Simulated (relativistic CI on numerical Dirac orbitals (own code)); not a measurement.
# Sg27+: q coefficients and field-shift factors

Computed by Dirac-Coulomb-Breit CI, orbitals from a KLI potential per configuration, derivatives by finite differences, unscaled Slater integrals, QED left out (own radial code, finite nucleus).

Configurations in the expansion (outside the closed core [Kr] 4d10 4f14 5s2): 5p6 5d10 5f, 5p6 5d10 6p, 5p6 5d9 5f2, 5p6 5d9 6s2, 5p6 5d10 6d, 5p6 5d9 5f 6s, 5p6 5d9 6s 6p, 5p5 5d10 5f2. Levels of other configurations are missing.

With x = (α/α₀)² − 1 an excitation energy changes as ω = ω₀ + qx; K = 2q/ω₀ is the relative enhancement. Terms are leading LS components, so labels can repeat. The field-shift factor is F = δν/δ⟨r²⟩ for the transition from the lowest level.

Lowest level 5p6 5d10 5f 2F°_5/2.

| Level | ω₀ (cm⁻¹) | q (cm⁻¹) | K | F (GHz/fm²) |
| --- | --- | --- | --- | --- |
| 5p6 5d10 5f 2F°_7/2 | 46246 | 39010 | 1.69 | 19.6 |
| 5p6 5d10 6p 2P°_1/2 | 387954 | -967300 | -4.99 | 1170 |
| 5p6 5d10 6p 2P°_3/2 | 856855 | -207800 | -0.485 | 191 |
| 5p6 5d9 5f2 4F_3/2 | 1359244 | -5182 | -0.00762 | 168 |
| 5p6 5d9 5f2 4F_5/2 | 1359919 | -9156 | -0.0135 | 168 |
| 5p6 5d9 5f2 4G_7/2 | 1374435 | -7167 | -0.0104 | 168 |
| 5p6 5d10 6d 2D_3/2 | 1388000 | -176100 | -0.254 | 185 |
| 5p6 5d9 5f2 2K_13/2 | 1389549 | -11770 | -0.0169 | 168 |
| 5p6 5d9 5f2 4G_5/2 | 1392810 | -8756 | -0.0126 | 180 |
| 5p6 5d9 5f2 4H_9/2 | 1393778 | -9049 | -0.013 | 169 |
| 5p6 5d9 5f 6s 4P°_1/2 | 1401106 | -1.084e+06 | -1.55 | 6020 |
| 5p6 5d9 5f2 4F_7/2 | 1401744 | 26360 | 0.0376 | 184 |
| 5p6 5d9 5f2 4I_11/2 | 1403398 | -10650 | -0.0152 | 169 |

At this charge transitions that keep the count of f electrons are usually good to a few per cent. Terms inside the open d or f shell come out 10 to 20 % too wide with unscaled integrals. Levels that differ in their count of f electrons can be misplaced by several ten thousand cm⁻¹, since the correlation energy of f electrons is missing or only estimated; rates across such gaps can be off by orders of magnitude.
